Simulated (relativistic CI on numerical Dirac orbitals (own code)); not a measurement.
Computed by Dirac-Coulomb-Breit CI, KLI orbitals optimised for each configuration, a model potential for QED, unscaled Slater integrals (own radial code, finite nucleus).

The strongest absorption lines from the ground level of an ion, among the configurations computed and to levels below about 455 eV (vacuum wavelength in Å, gf): 30.019 (5.8), 30.140 (0.83), 30.145 (4), 30.276 (1.7), 30.371 (1.2), 30.400 (4.2), 37.124 (0.54), 37.153 (0.45).

Question: Which ion is it?
A. Pa LI
B. Cm LIV
C. Cm LVI
D. Rn XLVI

Answer: C. Cm LVI has 41 electrons and the ground level 4s2 4p6 4d5 2D_5/2; the strongest line goes to 4s2 4p6 4d4 4f 2D°_5/2. The pattern of lines fixes the number of electrons, and along that sequence the line energies rise steadily with the charge (about as its square where n changes within one kind of shell, about linearly where n is kept but much faster in heavy ions where fine structure, which grows about as Z⁴, sets the gap, and irregularly where shells cross), which fixes Z. Configurations outside the model, such as inner-shell arrays, can give stronger lines. At this charge energies of transitions that change n are usually good to better than 1 %, and those within a shell (Δn = 0) to a few per cent.

LS names give the leading component of a level, which can be under half, so a name can repeat, a term be missing and a line seem to break the LS rules.

Cost: the calculation behind this needed 1.5 s on one thread of Intel Xeon Platinum 8375C (Ice Lake). The host was shared, so the time is rough.
